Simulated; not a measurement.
The gradient vanishes at this geometry of C2H8GaN (drawn as C[CH2][GaH][NH2]) (point group Cs).

```xyz
12

C     -0.1249     0.6553     1.4466
C      0.4258    -0.6660     0.8985
Ga     0.2827    -0.8894    -1.0700
N     -0.4822     0.4852    -2.0167
H     -1.1947     0.7768     1.2179
H      0.3983     1.5236     1.0181
H     -0.0188     0.7216     2.5415
H      1.4891    -0.7866     1.1650
H     -0.0861    -1.5252     1.3633
H      0.7490    -2.1164    -1.9405
H     -0.6065     0.4791    -3.0234
H     -0.8317     1.3419    -1.6003
```
Charge 0, spin multiplicity 1.

Problem. Minimum or saddle, according to PBE/def2-TZVP, restricted?

Solution. Minimum. Modes (cm⁻¹): 63, 111, 200, 243, 261, 351, 514, 533, 558, 628, 667, 726, 920, 945, 1011, 1183, 1216, 1361, 1402, 1448, 1453, 1511, 1911, 2954, 2960, 2992, 3011, 3028, 3498, 3603.
